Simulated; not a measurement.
Species: the chromium ion Cr3+. Configuration: [Ne] 3s1 3p6 3d3 4f1 (not the ground configuration). All-electron calculation, non-relativistic Kohn-Sham, TPSS, spin-polarised, spherical densities, point nucleus; open shells are filled with parallel spins first; meta-GGA in the generalised Kohn-Sham scheme. Program: a radial shooting solver on a logarithmic mesh with Libxc functionals.

X-ray form factor f0, the Fourier transform of the density (f0(0) = 21):

sin(theta)/lambda (1/angstrom),f0 (electrons)
0.05,20.476
0.1,19.381
0.15,18.259
0.2,17.123
0.25,15.892
0.3,14.606
0.4,12.183
0.5,10.238
0.6,8.821
0.8,7.128
1,6.138
1.25,5.121
1.5,4.172
2,2.693

The calculation behind this took 0.2 s of wall time on one thread (processor not recorded).
